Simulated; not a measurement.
The numbers below are computed, except where a source is named.
All-electron atom: Fm3+ in [Rn] 5f11 (the NIST ground configuration).

Level of theory: scalar-relativistic Kohn-Sham, Slater X-alpha with alpha = 0.86, spin-polarised, spherical densities, finite nucleus; open shells are filled with parallel spins first (spin-orbit coupling, left out, can overturn this in heavy ions); Fermi nuclear charge, rms radius 5.89 fm (estimated from 0.836 A^(1/3) + 0.57 fm) (a radial shooting solver on a logarithmic mesh with Libxc functionals).

Energy parts (eV):
total: -947419.45
kinetic: 1157369.56
electron-nucleus: -2432817.40
Hartree: 346444.68
exchange: -18416.29

Orbitals (lengths in bohr, moments of r in powers of bohr):
| orbital | occ. | eigenvalue (eV) | <r> | <r^2> |
|---|---|---|---|---|
| 1s down | 1 | -142840.2 | 0.01200 | 0.0002048 |
| 1s up | 1 | -142840.2 | 0.01200 | 0.0002048 |
| 2s up | 1 | -27683.18 | 0.05027 | 0.003020 |
| 2s down | 1 | -27683.14 | 0.05027 | 0.003020 |
| 2p up | 3 | -22282.64 | 0.04803 | 0.002835 |
| 2p down | 3 | -22282.60 | 0.04803 | 0.002835 |
| 3s up | 1 | -7210.793 | 0.1299 | 0.01936 |
| 3s down | 1 | -7210.191 | 0.1299 | 0.01936 |
| 3p up | 3 | -5738.283 | 0.1361 | 0.02151 |
| 3p down | 3 | -5737.650 | 0.1361 | 0.02151 |
| 3d up | 5 | -4620.414 | 0.1243 | 0.01804 |
| 3d down | 5 | -4619.897 | 0.1243 | 0.01804 |
| 4s up | 1 | -1952.403 | 0.2786 | 0.08760 |
| 4s down | 1 | -1951.961 | 0.2787 | 0.08760 |
| 4p up | 3 | -1471.957 | 0.3037 | 0.1047 |
| 4p down | 3 | -1471.542 | 0.3037 | 0.1047 |
| 4d up | 5 | -1045.299 | 0.3135 | 0.1129 |
| 4d down | 5 | -1044.838 | 0.3134 | 0.1129 |
| 4f up | 7 | -613.7265 | 0.3027 | 0.1063 |
| 4f down | 7 | -613.0887 | 0.3026 | 0.1063 |
| 5s up | 1 | -475.8859 | 0.5643 | 0.3559 |
| 5s down | 1 | -473.9341 | 0.5636 | 0.3551 |
| 5p up | 3 | -321.1174 | 0.6397 | 0.4593 |
| 5p down | 3 | -318.7302 | 0.6389 | 0.4581 |
| 5d up | 5 | -174.3411 | 0.7366 | 0.6157 |
| 5d down | 5 | -171.6594 | 0.7359 | 0.6148 |
| 6s up | 1 | -93.7527 | 1.223 | 1.669 |
| 6s down | 1 | -91.4849 | 1.230 | 1.689 |
| 6p up | 3 | -56.4359 | 1.517 | 2.579 |
| 6p down | 3 | -54.8262 | 1.533 | 2.636 |
| 5f up | 7 | -39.9484 | 1.026 | 1.260 |
| 5f down | 4 | -37.3759 | 1.038 | 1.299 |

The highest occupied level is 5f down at -37.376 eV. For comparison, the ionisation energy in NIST's Atomic Spectra Database is 39.3 eV (semi-empirical). In exact Kohn-Sham theory the highest level is minus the ionisation energy, but local and semilocal functionals leave it too shallow, through self-interaction and a potential that decays too fast; potentials with the right tail come closer. The electron density at the nucleus is 1.367e+07 e/bohr^3 (large components only). Spin moment in Bohr magnetons: 3. The density falls to 0.001 e/bohr^3 at r = 3.23 bohr. The spin density at the nucleus is -16.64 e/bohr^3 (1s 0.02, 2s -4.26, 3s -18.20, 4s 12.22, 5s -65.57, 6s 59.15).

The calculation behind this took 0.48 s of wall time on one thread (processor not recorded).
